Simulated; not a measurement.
Relaxation path of H10Si5 (drawn as [SiH3][Si@@H]1[SiH2][Si@@H]1[SiH3]). Calculation: PBE/def2-TZVP, restricted.

SMILES: [SiH3][Si@@H]1[SiH2][Si@@H]1[SiH3]
```xyz
15

Si     1.3027     0.7040     0.4578
Si    -0.2322     2.0222    -0.4900
Si    -0.8165     0.6300     1.1570
Si    -1.9442    -1.1497     0.4165
Si     1.8785    -1.0163    -0.8448
H      2.2552     1.3524     1.3710
H     -0.6571     1.5760    -1.8250
H     -0.1466     3.4319    -0.0815
H     -1.0780     1.2361     2.4707
H     -3.3862    -0.9181     0.5853
H     -1.5385    -2.3368     1.1830
H     -1.6485    -1.3579    -1.0082
H      0.8075    -1.2722    -1.8184
H      2.0837    -2.2105    -0.0121
H      3.1202    -0.6909    -1.5616
```
Charge 0, spin multiplicity 1.

Energy above the end point at the optimiser's evaluations (trial steps that it rejected included):

```csv
evaluation,kcal/mol
1,11.98
2,1.73
3,0.28
4,0.10
5,0.04
6,0.02
7,0.01
8,0.00
9,0.00
10,0.00
```

Distances along the way (Å):

```csv
evaluation,Si1–Si3,Si1–Si2,Si2–Si3
1,2.23,2.23,2.23
2,2.31,2.30,2.30
4,2.36,2.34,2.34
6,2.36,2.34,2.34
8,2.36,2.34,2.34
10,2.36,2.34,2.34
```

Outcome: the intended bonds are there; minimum (Cs). Another start of this set ends 24.2 kcal/mol lower at this level ([SiH2]1[SiH2][SiH2][SiH2][SiH2]1; C1).
